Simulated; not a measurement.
Species: the nobelium ion No42+. Configuration: [Kr] 4d10 4f14 (the NIST ground configuration).

Calculated with a radial shooting solver on a logarithmic mesh with Libxc functionals: Dirac Kohn-Sham, BLYP, spin-unpolarised, spherical densities, finite nucleus; Fermi nuclear charge, rms radius 5.9 fm (estimated from 0.836 A^(1/3) + 0.57 fm).

Energy parts (eV):
part                       energy
total                  -974432.84
kinetic                1278313.74
electron-nucleus      -2495923.64
Hartree                 257397.79
exchange-correlation    -14220.73

Orbitals (lengths in bohr, moments of r in powers of bohr; r(90%) holds 90 % of the orbital's charge):
| orbital | occ. | eigenvalue (eV) | r(90%) |
|---|---|---|---|
| 1s1/2 | 2 | -151058.0 | 0.0218 |
| 2s1/2 | 2 | -30628.55 | 0.0764 |
| 2p1/2 | 2 | -29750.55 | 0.0654 |
| 2p3/2 | 4 | -23254.84 | 0.0809 |
| 3s1/2 | 2 | -9076.293 | 0.185 |
| 3p1/2 | 2 | -8663.453 | 0.177 |
| 3p3/2 | 4 | -7118.972 | 0.206 |
| 3d3/2 | 4 | -6471.926 | 0.183 |
| 3d5/2 | 6 | -6178.855 | 0.190 |
| 4s1/2 | 2 | -3479.910 | 0.381 |
| 4p1/2 | 2 | -3285.118 | 0.380 |
| 4p3/2 | 4 | -2847.963 | 0.431 |
| 4d3/2 | 4 | -2541.563 | 0.428 |
| 4d5/2 | 6 | -2462.962 | 0.441 |
| 4f5/2 | 6 | -2062.985 | 0.422 |
| 4f7/2 | 8 | -2040.016 | 0.428 |

The highest occupied level is 4f7/2 at -2040.0 eV. For comparison, the ionisation energy in NIST's Atomic Spectra Database is 1920 eV (theoretical). In exact Kohn-Sham theory the highest level is minus the ionisation energy, but local and semilocal functionals leave it too shallow, through self-interaction and a potential that decays too fast; potentials with the right tail come closer. The density falls to 0.001 e/bohr^3 at r = 0.94 bohr. Summed over all electrons, <r^2> = 3.357 bohr^2, which gives a Langevin (diamagnetic) susceptibility term of -2.66 x 10^-6 cm^3/mol. The electron density at the nucleus is 1.445e+07 e/bohr^3.

The calculation behind this took 0.12 s of wall time on one thread (processor not recorded).
